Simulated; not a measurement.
Problem. These are the eigenvalues of the occupied orbitals of an atom or ion with whole-number occupations (hartree). All-electron calculation, Dirac Kohn-Sham, BLYP, spin-unpolarised, spherical densities, point nucleus. Program: a radial shooting solver on a logarithmic mesh with Libxc functionals.

orbital  eigenvalue
1s1/2     -4146.822
2s1/2     -772.3335
2p1/2     -744.3524
2p3/2     -611.0093
3s1/2     -195.2238
3p1/2     -182.5503
3p3/2     -151.9164
3d3/2     -131.8371
3d5/2     -125.5898
4s1/2     -50.38552
4p1/2     -44.70396
4p3/2     -36.76139
4d3/2     -27.70918
4d5/2     -26.24515
4f5/2     -14.35998
4f7/2     -13.98255
5s1/2     -12.16164
5p1/2      -9.97848
5p3/2      -8.12349
5d3/2      -4.93339
5d5/2      -4.65847
6s1/2      -2.96841
6p1/2      -2.31928
6p3/2      -1.98315
5f5/2      -1.39362

Which element is it, and in what charge state? The configuration may be excited. Open shells, if any, fill j = l - 1/2 first.

Solution. Z = 91, protactinium, charge +4: Pa4+ in [Rn] 5f1. The list shows which subshells hold electrons but not how many an open one holds; the 1s level, -4146.8 hartree, gives Z - s = 91.1 by -(Z - s)^2/2, which with screening and relativity narrows Z to a few neighbours, and the depths of the outer levels then fix element, charge and occupations together.

Run time: the calculation behind this took 0.23 s of wall time on one thread (processor not recorded).
